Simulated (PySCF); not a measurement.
PySCF job for C6H10, SMILES C#CCCCC, PBE/def2-TZVP. Geometry: PBE-D3(BJ)/def2-SVP. Other conformers were not sampled.

```python
import numpy as np
from pyscf import gto, scf, dft, lo
from pyscf.data import radii
from pyscf.prop.polarizability import rks as pol

mol = gto.M(
    atom='''
    C     2.37869488    0.31452865   -1.09315707
    C     1.54206222   -0.35434702   -0.50237640
    C     0.52893321   -1.12366170    0.21657048
    C    -0.32726205   -0.27787167    1.18628688
    C    -1.08193648    0.88457481    0.52912531
    C    -2.08803199    0.46102738   -0.54306806
    H     3.12300490    0.89510241   -1.61899504
    H     1.02707888   -1.94004713    0.78375519
    H    -0.12815508   -1.63299661   -0.52265128
    H     0.33306505    0.11919872    1.98580569
    H    -1.04936392   -0.96140905    1.68439050
    H    -1.60705899    1.45299930    1.32653881
    H    -0.34266377    1.58820962    0.08812028
    H    -1.58971810   -0.01412231   -1.41296132
    H    -2.65306330    1.33222530   -0.93112958
    H    -2.82788435   -0.26466284   -0.14316020
    ''',
    basis='def2-TZVP',
    charge=0,
    spin=0,
    max_memory=1600,
    verbose=4,
)
mf = dft.RKS(mol, xc='pbe').density_fit(auxbasis='def2-universal-jkfit')
mf.grids.level = 3
mf.conv_tol = 1e-10
mf.max_cycle = 100
mf.kernel()
mf.analyze()

dm = mf.make_rdm1()
dma, dmb = (dm[0], dm[1]) if dm.ndim == 3 else (dm / 2, dm / 2)
S, Zs, sl = mol.intor('int1e_ovlp'), mol.atom_charges(), mol.aoslice_by_atom()[:, 2:]
def atom_sum(d, blocks=sl):
    return np.array([d[p0:p1].sum() for p0, p1 in blocks])
pop = {'Mulliken': (atom_sum(np.diag(dma @ S)), atom_sum(np.diag(dmb @ S)))}
for name, c in (('lowdin', lo.orth_ao(mol, 'lowdin', pre_orth_ao=None)), ('meta_lowdin', lo.orth_ao(mol, 'meta_lowdin'))):
    c = S @ c
    pop[name] = (atom_sum(np.diag(c.T @ dma @ c)), atom_sum(np.diag(c.T @ dmb @ c)))
orbo = mf.mo_coeff[:, mf.mo_occ > 0]
c = S @ lo.vec_lowdin(lo.iao.iao(mol, orbo), S)
ref = lo.iao.reference_mol(mol).aoslice_by_atom()[:, 2:]
pop['IAO'] = (atom_sum(np.diag(c.T @ dma @ c), ref), atom_sum(np.diag(c.T @ dmb @ c), ref))
for name, (a, b) in pop.items():
    print(name, 'charges', (Zs - a - b).round(4), 'spin', (a - b).round(4))
PS, RS = (dma + dmb) @ S, (dma - dmb) @ S
mayer = np.array([[(PS[a:b, c:d] * PS[c:d, a:b].T + RS[a:b, c:d] * RS[c:d, a:b].T).sum() for c, d in sl] for a, b in sl])
c = S @ lo.orth_ao(mol, 'lowdin', pre_orth_ao=None)
wa, wb = c.T @ dma @ c, c.T @ dmb @ c
wiberg = np.array([[2 * (wa[a:b, e:f]**2 + wb[a:b, e:f]**2).sum() for e, f in sl] for a, b in sl])
for i in range(mol.natm):
    for j in range(i):
        if max(mayer[i, j], wiberg[i, j]) > 0.1:
            print(f'bond order {mol.atom_symbol(j)}{j + 1}-{mol.atom_symbol(i)}{i + 1}: Mayer {mayer[i, j]:.3f}, Wiberg (Lowdin) {wiberg[i, j]:.3f}')
# multipoles about the centre of nuclear charge
Zn = np.array([gto.charge(mol.atom_pure_symbol(i)) for i in range(mol.natm)])
O = Zn @ mol.atom_coords() / Zn.sum()
R = mol.atom_coords() - O
with mol.with_common_orig(O):
    r, rr = mol.intor('int1e_r'), mol.intor('int1e_rr').reshape(3, 3, mol.nao, mol.nao)
dip = (Zs @ R - np.einsum('xij,ij->x', r, dma + dmb)) * 2.541746473
q2 = np.einsum('a,ax,ay->xy', Zs, R, R) - np.einsum('xyij,ij->xy', rr, dma + dmb)
quad = (1.5 * q2 - 0.5 * np.trace(q2) * np.eye(3)) * 1.3450342
print('dipole / D', dip.round(4), 'traceless quadrupole (Buckingham) / D A', quad.round(4))
# charges fitted to the electrostatic potential on shells of 1.4 to 2.0 van der Waals radii
rv = radii.VDW[Zn]
leb = dft.LebedevGrid.MakeAngularGrid(50)[:, :3]
pts = np.vstack([p for s in (1.4, 1.6, 1.8, 2.0) for i in range(mol.natm) for p in [mol.atom_coord(i) + s * rv[i] * leb]
                 for p in [p[(np.linalg.norm(p[:, None] - mol.atom_coords(), axis=2) >= s * rv - 1e-6).all(1)]]])
A = 1 / np.linalg.norm(pts[:, None] - mol.atom_coords(), axis=2)
V = A @ Zs - np.hstack([np.einsum('gij,ij->g', mol.intor('int1e_grids', grids=p), dma + dmb) for p in np.array_split(pts, 40)])
n = mol.natm
esp = np.linalg.solve(np.block([[A.T @ A, np.ones((n, 1))], [np.ones((1, n)), np.zeros((1, 1))]]), np.r_[A.T @ V, mol.charge])[:n]
print('ESP charges', esp.round(4))
p = pol.Polarizability(mf)
p.max_cycle_cphf = 60
try:
    alpha = p.polarizability()
except RuntimeError as err:
    print('polarisability failed:', err)
```

It prints:

```
PySCF version 2.14.0

[INPUT] verbose = 4
[INPUT] num. atoms = 16
[INPUT] num. electrons = 46
[INPUT] charge = 0
[INPUT] spin (= nelec alpha-beta = 2S) = 0
[INPUT] symmetry False subgroup None
[INPUT] Mole.unit = angstrom
[INPUT] Symbol           X                Y                Z      unit          X                Y                Z       unit  Magmom
[INPUT]  1 C      2.378694880000   0.314528650000  -1.093157070000 AA    4.495081857105   0.594373006829  -2.065767473432 Bohr   0.0
[INPUT]  2 C      1.542062220000  -0.354347020000  -0.502376400000 AA    2.914075262839  -0.669618820856  -0.949353807445 Bohr   0.0
[INPUT]  3 C      0.528933210000  -1.123661700000   0.216570480000 AA    0.999538905087  -2.123412869663   0.409258893866 Bohr   0.0
[INPUT]  4 C     -0.327262050000  -0.277871670000   1.186286880000 AA   -0.618435645464  -0.525101354076   2.241757308365 Bohr   0.0
[INPUT]  5 C     -1.081936480000   0.884574810000   0.529125310000 AA   -2.044563631376   1.671604127589   0.999901921476 Bohr   0.0
[INPUT]  6 C     -2.088031990000   0.461027380000  -0.543068060000 AA   -3.945808600431   0.871215484126  -1.026249900399 Bohr   0.0
[INPUT]  7 H      3.123004900000   0.895102410000  -1.618995040000 AA    5.901623946675   1.691498408338  -3.059457222629 Bohr   0.0
[INPUT]  8 H      1.027078880000  -1.940047130000   0.783755190000 AA    1.940897791525  -3.666157744448   1.481082657806 Bohr   0.0
[INPUT]  9 H     -0.128155080000  -1.632996610000  -0.522651280000 AA   -0.242178002672  -3.085916355243  -0.987667777853 Bohr   0.0
[INPUT] 10 H      0.333065050000   0.119198720000   1.985805690000 AA    0.629401726165   0.225252935199   3.752628890703 Bohr   0.0
[INPUT] 11 H     -1.049363920000  -0.961409050000   1.684390500000 AA   -1.983010413800  -1.816799798178   3.183036731819 Bohr   0.0
[INPUT] 12 H     -1.607058990000   1.452999300000   1.326538810000 AA   -3.036901357120   2.745770736185   2.506795044506 Bohr   0.0
[...]
pop of  0 C 3px           0.00308
pop of  0 C 3py           0.00242
pop of  0 C 3pz           0.00217
pop of  0 C 4px           0.00122
pop of  0 C 4py           0.00106
pop of  0 C 4pz           0.00102
pop of  0 C 3dxy          0.00128
pop of  0 C 3dyz          0.00066
pop of  0 C 3dz^2         0.00017
pop of  0 C 3dxz          0.00104
pop of  0 C 3dx2-y2       0.00019
pop of  0 C 4dxy          0.00009
pop of  0 C 4dyz          0.00010
pop of  0 C 4dz^2         0.00016
pop of  0 C 4dxz          0.00011
pop of  0 C 4dx2-y2       0.00022
pop of  0 C 4f-3          0.00077
pop of  0 C 4f-2          0.00153
pop of  0 C 4f-1          0.00011
pop of  0 C 4f+0          0.00061
pop of  0 C 4f+1          0.00019
pop of  0 C 4f+2          0.00022
pop of  0 C 4f+3          0.00031
pop of  1 C 1s            1.99985
pop of  1 C 2s            0.97247
pop of  1 C 3s            0.00527
pop of  1 C 4s            0.00053
pop of  1 C 5s            0.00017
pop of  1 C 2px           1.02284
pop of  1 C 2py           1.00743
pop of  1 C 2pz           1.00399
pop of  1 C 3px           0.00287
pop of  1 C 3py           0.00265
pop of  1 C 3pz           0.00233
pop of  1 C 4px           0.00076
pop of  1 C 4py           0.00074
pop of  1 C 4pz           0.00061
pop of  1 C 3dxy          0.00117
pop of  1 C 3dyz          0.00075
pop of  1 C 3dz^2         0.00022
pop of  1 C 3dxz          0.00107
pop of  1 C 3dx2-y2       0.00034
pop of  1 C 4dxy          0.00012
pop of  1 C 4dyz          0.00009
pop of  1 C 4dz^2         0.00026
pop of  1 C 4dxz          0.00011
pop of  1 C 4dx2-y2       0.00029
pop of  1 C 4f-3          0.00069
pop of  1 C 4f-2          0.00128
pop of  1 C 4f-1          0.00013
pop of  1 C 4f+0          0.00053
pop of  1 C 4f+1          0.00022
pop of  1 C 4f+2          0.00026
pop of  1 C 4f+3          0.00030
pop of  2 C 1s            1.99985
pop of  2 C 2s            0.99708
pop of  2 C 3s            0.00226
pop of  2 C 4s            0.00106
pop of  2 C 5s            0.00008
pop of  2 C 2px           1.04889
pop of  2 C 2py           1.07099
pop of  2 C 2pz           1.07052
pop of  2 C 3px           0.00245
pop of  2 C 3py           0.00234
pop of  2 C 3pz           0.00230
pop of  2 C 4px           0.00080
pop of  2 C 4py           0.00075
pop of  2 C 4pz           0.00050
pop of  2 C 3dxy          0.00121
pop of  2 C 3dyz          0.00107
pop of  2 C 3dz^2         0.00051
pop of  2 C 3dxz          0.00120
pop of  2 C 3dx2-y2       0.00039
pop of  2 C 4dxy          0.00015
pop of  2 C 4dyz          0.00017
pop of  2 C 4dz^2         0.00009
pop of  2 C 4dxz          0.00022
pop of  2 C 4dx2-y2       0.00010
pop of  2 C 4f-3          0.00006
pop of  2 C 4f-2          0.00139
pop of  2 C 4f-1          0.00004
pop of  2 C 4f+0          0.00004
pop of  2 C 4f+1          0.00012
pop of  2 C 4f+2          0.00015
pop of  2 C 4f+3          0.00007
pop of  3 C 1s            1.99985
pop of  3 C 2s            1.02002
pop of  3 C 3s            0.00190
pop of  3 C 4s            0.00051
pop of  3 C 5s            0.00002
pop of  3 C 2px           1.06173
pop of  3 C 2py           1.04063
pop of  3 C 2pz           1.04879
pop of  3 C 3px           0.00201
pop of  3 C 3py           0.00222
pop of  3 C 3pz           0.00203
pop of  3 C 4px           0.00027
pop of  3 C 4py           0.00036
pop of  3 C 4pz           0.00045
pop of  3 C 3dxy          0.00106
pop of  3 C 3dyz          0.00091
pop of  3 C 3dz^2         0.00022
pop of  3 C 3dxz          0.00099
pop of  3 C 3dx2-y2       0.00019
pop of  3 C 4dxy          0.00026
pop of  3 C 4dyz          0.00020
pop of  3 C 4dz^2         0.00015
pop of  3 C 4dxz          0.00025
pop of  3 C 4dx2-y2       0.00018
pop of  3 C 4f-3          0.00007
pop of  3 C 4f-2          0.00112
pop of  3 C 4f-1          0.00003
pop of  3 C 4f+0          0.00006
pop of  3 C 4f+1          0.00020
pop of  3 C 4f+2          0.00007
pop of  3 C 4f+3          0.00012
pop of  4 C 1s            1.99985
pop of  4 C 2s            1.01141
pop of  4 C 3s            0.00194
pop of  4 C 4s            0.00045
pop of  4 C 5s            0.00002
pop of  4 C 2px           1.05735
pop of  4 C 2py           1.05344
pop of  4 C 2pz           1.05593
pop of  4 C 3px           0.00188
pop of  4 C 3py           0.00202
pop of  4 C 3pz           0.00201
pop of  4 C 4px           0.00036
pop of  4 C 4py           0.00043
pop of  4 C 4pz           0.00034
pop of  4 C 3dxy          0.00089
pop of  4 C 3dyz          0.00074
pop of  4 C 3dz^2         0.00037
pop of  4 C 3dxz          0.00096
pop of  4 C 3dx2-y2       0.00026
pop of  4 C 4dxy          0.00023
pop of  4 C 4dyz          0.00023
pop of  4 C 4dz^2         0.00013
pop of  4 C 4dxz          0.00025
pop of  4 C 4dx2-y2       0.00013
pop of  4 C 4f-3          0.00007
pop of  4 C 4f-2          0.00099
pop of  4 C 4f-1          0.00005
pop of  4 C 4f+0          0.00005
pop of  4 C 4f+1          0.00025
pop of  4 C 4f+2          0.00011
pop of  4 C 4f+3          0.00014
pop of  5 C 1s            1.99985
pop of  5 C 2s            1.03849
pop of  5 C 3s            0.00204
pop of  5 C 4s            0.00071
pop of  5 C 5s            0.00002
pop of  5 C 2px           1.08485
pop of  5 C 2py           1.11973
pop of  5 C 2pz           1.08407
pop of  5 C 3px           0.00175
pop of  5 C 3py           0.00160
pop of  5 C 3pz           0.00192
pop of  5 C 4px           0.00039
pop of  5 C 4py           0.00026
pop of  5 C 4pz           0.00032
pop of  5 C 3dxy          0.00095
pop of  5 C 3dyz          0.00069
pop of  5 C 3dz^2         0.00033
pop of  5 C 3dxz          0.00092
pop of  5 C 3dx2-y2       0.00026
pop of  5 C 4dxy          0.00026
pop of  5 C 4dyz          0.00016
pop of  5 C 4dz^2         0.00017
pop of  5 C 4dxz          0.00014
pop of  5 C 4dx2-y2       0.00005
pop of  5 C 4f-3          0.00004
pop of  5 C 4f-2          0.00099
pop of  5 C 4f-1          0.00007
pop of  5 C 4f+0          0.00004
pop of  5 C 4f+1          0.00037
pop of  5 C 4f+2          0.00008
pop of  5 C 4f+3          0.00027
pop of  6 H 1s            0.81825
pop of  6 H 2s            0.00621
pop of  6 H 3s            0.00377
pop of  6 H 2px           0.00059
pop of  6 H 2py           0.00043
pop of  6 H 2pz           0.00039
pop of  7 H 1s            0.85615
pop of  7 H 2s            0.00406
pop of  7 H 3s            0.00256
pop of  7 H 2px           0.00023
pop of  7 H 2py           0.00036
pop of  7 H 2pz           0.00023
pop of  8 H 1s            0.86117
pop of  8 H 2s            0.00365
pop of  8 H 3s            0.00254
pop of  8 H 2px           0.00030
pop of  8 H 2py           0.00023
pop of  8 H 2pz           0.00035
pop of  9 H 1s            0.88272
pop of  9 H 2s            0.00363
pop of  9 H 3s            0.00237
pop of  9 H 2px           0.00024
pop of  9 H 2py           0.00016
pop of  9 H 2pz           0.00034
pop of  10 H 1s           0.89031
pop of  10 H 2s           0.00345
pop of  10 H 3s           0.00226
pop of  10 H 2px          0.00030
pop of  10 H 2py          0.00025
pop of  10 H 2pz          0.00020
pop of  11 H 1s           0.88752
pop of  11 H 2s           0.00344
pop of  11 H 3s           0.00221
pop of  11 H 2px          0.00019
pop of  11 H 2py          0.00025
pop of  11 H 2pz          0.00032
pop of  12 H 1s           0.88159
pop of  12 H 2s           0.00347
pop of  12 H 3s           0.00237
pop of  12 H 2px          0.00033
pop of  12 H 2py          0.00031
pop of  12 H 2pz          0.00017
pop of  13 H 1s           0.88399
pop of  13 H 2s           0.00314
pop of  13 H 3s           0.00217
pop of  13 H 2px          0.00015
pop of  13 H 2py          0.00014
pop of  13 H 2pz          0.00044
pop of  14 H 1s           0.87794
pop of  14 H 2s           0.00345
pop of  14 H 3s           0.00220
pop of  14 H 2px          0.00020
pop of  14 H 2py          0.00034
pop of  14 H 2pz          0.00014
pop of  15 H 1s           0.88885
pop of  15 H 2s           0.00323
pop of  15 H 3s           0.00216
pop of  15 H 2px          0.00031
pop of  15 H 2py          0.00027
pop of  15 H 2pz          0.00011
 [note: PySCF takes these on meta-Lowdin orbitals]
 ** Mulliken atomic charges  **
charge of    0C =     -0.24176
charge of    1C =     -0.03031
charge of    2C =     -0.20688
charge of    3C =     -0.18687
charge of    4C =     -0.19330
charge of    5C =     -0.34178
charge of    6H =      0.17036
charge of    7H =      0.13641
charge of    8H =      0.13177
charge of    9H =      0.11053
charge of   10H =      0.10322
charge of   11H =      0.10608
charge of   12H =      0.11176
charge of   13H =      0.10996
charge of   14H =      0.11573
charge of   15H =      0.10506
Dipole moment(X, Y, Z, Debye): -0.61019, -0.20017,  0.46058
Mulliken charges [-0.2034 -0.021  -0.2435 -0.1507 -0.1588 -0.3918  0.1529  0.1256  0.1321
  0.1039  0.0928  0.0965  0.1119  0.1244  0.1209  0.1083] spin [0. 0. 0. 0. 0. 0. 0. 0. 0. 0. 0. 0. 0. 0. 0. 0.]
lowdin charges [-0.1232 -0.1153 -0.2575 -0.2606 -0.3023 -0.3262  0.1283  0.1608  0.1598
  0.1441  0.1401  0.1385  0.1445  0.1233  0.1243  0.1214] spin [0. 0. 0. 0. 0. 0. 0. 0. 0. 0. 0. 0. 0. 0. 0. 0.]
meta_lowdin charges [-0.2418 -0.0303 -0.2069 -0.1869 -0.1933 -0.3418  0.1704  0.1364  0.1318
  0.1105  0.1032  0.1061  0.1118  0.11    0.1157  0.1051] spin [0. 0. 0. 0. 0. 0. 0. 0. 0. 0. 0. 0. 0. 0. 0. 0.]
IAO charges [-0.2675 -0.0244 -0.2731 -0.2453 -0.2532 -0.4231  0.198   0.1664  0.1602
  0.1399  0.1317  0.1351  0.1406  0.1372  0.1446  0.1329] spin [0. 0. 0. 0. 0. 0. 0. 0. 0. 0. 0. 0. 0. 0. 0. 0.]
bond order C1-C2: Mayer 2.694, Wiberg (Lowdin) 2.945
bond order C1-C3: Mayer 0.006, Wiberg (Lowdin) 0.272
bond order C2-C3: Mayer 1.151, Wiberg (Lowdin) 1.313
bond order C2-C4: Mayer -0.005, Wiberg (Lowdin) 0.160
bond order C3-C4: Mayer 0.975, Wiberg (Lowdin) 1.186
bond order C3-C5: Mayer -0.009, Wiberg (Lowdin) 0.129
bond order C4-C5: Mayer 1.018, Wiberg (Lowdin) 1.232
bond order C4-C6: Mayer 0.005, Wiberg (Lowdin) 0.141
bond order C5-C6: Mayer 1.008, Wiberg (Lowdin) 1.300
bond order C1-H7: Mayer 1.015, Wiberg (Lowdin) 0.919
bond order C2-H7: Mayer -0.038, Wiberg (Lowdin) 0.124
bond order C3-H8: Mayer 0.930, Wiberg (Lowdin) 0.813
bond order C3-H9: Mayer 0.948, Wiberg (Lowdin) 0.811
bond order C4-H10: Mayer 0.947, Wiberg (Lowdin) 0.841
bond order C4-H11: Mayer 0.946, Wiberg (Lowdin) 0.839
bond order C5-H12: Mayer 0.949, Wiberg (Lowdin) 0.842
bond order C5-H13: Mayer 0.949, Wiberg (Lowdin) 0.837
bond order C6-H14: Mayer 0.968, Wiberg (Lowdin) 0.903
bond order C6-H15: Mayer 0.964, Wiberg (Lowdin) 0.905
bond order C6-H16: Mayer 0.965, Wiberg (Lowdin) 0.905
dipole / D [-0.6102 -0.2002  0.4606] traceless quadrupole (Buckingham) / D A [[-0.6531  2.5574 -1.9219]
 [ 2.5574  1.1315 -2.3903]
 [-1.9219 -2.3903 -0.4785]]
ESP charges [-0.5528  0.1006 -0.0681 -0.0974  0.1753 -0.3445  0.3251  0.0766  0.0697
  0.0384  0.0385 -0.0193  0.0029  0.0928  0.0815  0.0807]
Isotropic polarizability 73.0218760155
Polarizability anisotropy 14.6489017835
 [note: in bohr^3; PySCF takes this from the diagonal elements alone, so it depends on the axes. The off-diagonal elements here (xy 4.51, xz -9.39, yz -6.01) make the true, rotation-invariant anisotropy much larger]
```

The calculation finished and met its thresholds.

Cost: around 4 core-minutes (rough).
